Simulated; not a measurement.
C3H2F4 can be A, `F/C=C/C(F)(F)F`, or B, `FCC(F)=C(F)F`.

Gas-phase electronic energies from the program, PBE0-D4/def2-TZVP geometries. CBS: MP2 limit from def2 TZ/QZ plus the TZ coupled-cluster correction, frozen cores. Functionals use def2-TZVPP. B3LYP here is the variant with VWN-RPA as its local correlation; programs differ in this. Each species was taken in one conformer, which may not be the lowest.

Question: Which isomer does CCSD(T)/CBS put lower? Give the gap. (An estimate is asked.)

Answer: The calculation gave: A, by 23.8 kcal/mol.

Question: Give E(B) − E(A) in kcal/mol with B3LYP, B3LYP-D4, CCSD(T)/def2-SVP, LDA (SPW92), r2SCAN-D4, PBE0-D4, CCSD/def2-TZVPP. (Estimate.)

Answer: The calculation gave: B3LYP 21.1, B3LYP-D4 21.2, CCSD(T)/def2-SVP 27.1, LDA (SPW92) 21.2, r2SCAN-D4 23.0, PBE0-D4 21.7, CCSD/def2-TZVPP 24.3. None reverses the order clearly.

Question: Does the order hold for the free energy at 298.15 K (harmonic terms from PBE0-D4)? (Estimate.)

Answer: The calculation gave: Yes: G(B) − G(A) = +23.9 kcal/mol, for one conformer each.

Largest T1 diagnostic: 0.012.

From r2SCAN to r2SCAN0 (25 % exact exchange), in def2-TZVPP and without D4, E(B) − E(A) moves by +0.9 kcal/mol. In def2-TZVPP, CCSD(T) changes the Hartree–Fock value by −1.8 kcal/mol (the triples alone add −0.1 kcal/mol) and MP2 changes it by −1.3 kcal/mol.

Wall-clock times of runs on species here (9 atoms): PBE0-D4/def2-TZVPP single point (2 runs), 2.7 to 5.5 s each on 2 to 4 threads; CCSD(T)/def2-TZVPP single point (2 runs), 4.6 s to 4.7 min each on 2 to 4 threads, plus one NVIDIA H100 GPU for one of the runs. The processor was Arm Neoverse V2 (where recorded). Some hosts and some GPUs were shared, and the program was a development build.
